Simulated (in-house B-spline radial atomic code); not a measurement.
Inner levels of thorium as electrons are removed. A shift is the extra binding of the orbital against the neutral atom ([Rn] 6d3/2(2) 7s2). The density at the nucleus is averaged over the nuclear charge. Computed with an all-electron radial atomic-structure program (B-spline basis): Dirac-Hartree-Fock, jj configuration that fills j = l - 1/2 first, finite nuclei.

A number in brackets counts the electrons of a j subshell.

```json
{"ion": "Th10+", "configuration": "[Xe] 4f14 5d10 6s2", "shift of 4s1/2 (eV)": "129.46", "shift of 3s1/2 (eV)": "130.44", "shift of 4f7/2 (eV)": "129.38", "radius of 4s1/2 (bohr)": "0.33123", "radius of 3s1/2 (bohr)": "0.15192", "radius of 4f7/2 (bohr)": "0.37171", "Σ<r²> (bohr²)": "24.356", "change of density at nucleus (bohr⁻³)": "365.03"}
{"ion": "Th11+", "configuration": "[Xe] 4f14 5d10 6s1", "shift of 4s1/2 (eV)": "149.04", "shift of 3s1/2 (eV)": "150.31", "shift of 4f7/2 (eV)": "149.1", "radius of 4s1/2 (bohr)": "0.33125", "radius of 3s1/2 (bohr)": "0.15192", "radius of 4f7/2 (bohr)": "0.37154", "Σ<r²> (bohr²)": "21.903", "change of density at nucleus (bohr⁻³)": "-809.48"}
{"ion": "Th12+", "configuration": "[Xe] 4f14 5d10", "shift of 4s1/2 (eV)": "?", "shift of 3s1/2 (eV)": "?", "shift of 4f7/2 (eV)": "?", "radius of 4s1/2 (bohr)": "?", "radius of 3s1/2 (bohr)": "?", "radius of 4f7/2 (bohr)": "?", "Σ<r²> (bohr²)": "?", "change of density at nucleus (bohr⁻³)": "?"}
{"ion": "Th13+", "configuration": "[Xe] 4f14 5d3/2(4) 5d5/2(5)", "shift of 4s1/2 (eV)": "?", "shift of 3s1/2 (eV)": "?", "shift of 4f7/2 (eV)": "?", "radius of 4s1/2 (bohr)": "?", "radius of 3s1/2 (bohr)": "?", "radius of 4f7/2 (bohr)": "?", "Σ<r²> (bohr²)": "?", "change of density at nucleus (bohr⁻³)": "?"}
{"ion": "Th14+", "configuration": "[Xe] 4f14 5d3/2(4) 5d5/2(4)", "shift of 4s1/2 (eV)": "226.67", "shift of 3s1/2 (eV)": "229.84", "shift of 4f7/2 (eV)": "226.38", "radius of 4s1/2 (bohr)": "0.33112", "radius of 3s1/2 (bohr)": "0.15191", "radius of 4f7/2 (bohr)": "0.37016", "Σ<r²> (bohr²)": "17.216", "change of density at nucleus (bohr⁻³)": "-1732.46"}
{"ion": "Th15+", "configuration": "[Xe] 4f14 5d3/2(4) 5d5/2(3)", "shift of 4s1/2 (eV)": "256.48", "shift of 3s1/2 (eV)": "260.57", "shift of 4f7/2 (eV)": "255.91", "radius of 4s1/2 (bohr)": "0.33103", "radius of 3s1/2 (bohr)": "0.1519", "radius of 4f7/2 (bohr)": "0.36951", "Σ<r²> (bohr²)": "16.119", "change of density at nucleus (bohr⁻³)": "-1543.06"}
```

Task: Fill in the row of Th12+.

Result: shift of 4s1/2 (eV): 169.14; shift of 3s1/2 (eV): 170.71; shift of 4f7/2 (eV): 169.33; radius of 4s1/2 (bohr): 0.33126; radius of 3s1/2 (bohr): 0.15192; radius of 4f7/2 (bohr): 0.37136; Σ<r²> (bohr²): 19.579; change of density at nucleus (bohr⁻³): -2080.06.

Task: Fill in the row of Th13+.

Result: shift of 4s1/2 (eV): 197.56; shift of 3s1/2 (eV): 199.88; shift of 4f7/2 (eV): 197.51; radius of 4s1/2 (bohr): 0.33119; radius of 3s1/2 (bohr): 0.15192; radius of 4f7/2 (bohr): 0.37078; Σ<r²> (bohr²): 18.367; change of density at nucleus (bohr⁻³): -1911.56.

Cost: 7 timed runs behind this took 0.92 to 2 s of wall time each (median 1.5 s), on one thread (processor not recorded).
